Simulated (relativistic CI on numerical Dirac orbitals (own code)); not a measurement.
One change at a time: Sg37+

Base calculation: Dirac-Coulomb-Breit CI, KLI orbitals optimised for each configuration, QED by a radiative potential, unscaled Slater integrals.

CI space (outside the closed core [Kr] 4d10 4f14): 5s2.5p6.5d, 5s2.5p6.5f, 5s2.5p5.5d2, 5s2.5p6.5g, 5s2.5p5.5d.5f, 5s2.5p6.6s, 5s.5p6.5d2, 5s2.5p6.6p, 5s2.5p5.5d.5g, 5s.5p6.5d.5f, 5s2.5p6.6d, 5s2.5p5.5d.6s, 5s.5p6.5d.5g, 5s2.5p6.6f, 5s2.5p5.5d.6p, 5s2.5p6.7s, 5s2.5p6.7p, 5s2.5p6.6g, 5s.5p6.5f.6s, 5p6.5d3, 5p5.5d4, 5p5.5d3.5f, 5p6.5d.5f2, 5p6.5f3, 5p5.5d2.5f2, 5p6.5f2.5g, 5p5.5d.5f3, 5p6.5f2.6s, 5s.5p6.5f2, 5s.5p5.5f3. Double excitations out of closed p, d and f shells are left out; levels of such configurations are missing from the list, as are those of other unlisted configurations, and high levels can miss mixing partners. These lack a partner that the ground configuration has and come out too high: 5s2.5p5.5d.5g, 5s2.5p5.5d.6s, 5s2.5p5.5d.6p, 5s2.5p6.6p, 5s2.5p6.6d.

Variants: (1) valence Slater integrals scaled by 0.9; (2) configuration mixing switched off; (3) non-relativistic limit. Shifts of the energy above 5s2.5p6.5d 2D_3/2, in cm⁻¹, for the lowest level and the first level of each name with at least 55 % of one term (blank where a level changes its place among those of its configuration and J or its character, or is not in the variant):

```csv
Level,Base,Δ(1),Δ(2),Δ(3)
5s2.5p6.5d 2D_3/2,0,0,0,0
5s2.5p6.5d 2D_5/2,238727,+47,+2,-238726
5s2.5p5.5d2 4D°_1/2,1167276,+4596,-11920,-127611
5s2.5p5.5d2 4G°_9/2,1398465,+4156,-8805,-328659
5s2.5p5.5d2 2H°_11/2,1426624,+1576,-7926,
5s2.5p5.5d2 2G°_9/2,1478937,-3845,-10310,
5s2.5p5.5d2 2F°_5/2,1531995,-3368,+45885,
5s2.5p5.5d2 2P°_1/2,1608069,-16884,-10210,-484928
5s2.5p5.5d2 4G°_11/2,1635878,+3945,-8093,
5s2.5p6.5f 2F°_7/2,1880118,-8621,-49232,-291305
5s2.5p6.6s 2S_1/2,2251364,-187,-1497,
5s2.5p6.6p 2P°_1/2,2644374,-700,-2096,
5s2.5p5.5d.5f 4G_5/2,2841243,+11542,-11539,-334028
5s2.5p5.5d.5f 4D_1/2,2914926,+4428,-9914,-356697
```

At this charge energies of transitions that change n are usually good to better than 1 %, and those within a shell (Δn = 0) to a few per cent.

Ionisation energy from the two ground configurations alone: base 1262.96 eV. The NIST ASD value (theoretical) is 1263 eV.

LS names give the leading component of a level, which can be under half, so a name can repeat, a term be missing and a line seem to break the LS rules.

Time and hardware: 4 timed runs behind this took 7.4 to 9.3 s of wall time each, on one thread of Intel Xeon 6975P-C (Granite Rapids). The hosts were shared, so the times are rough.
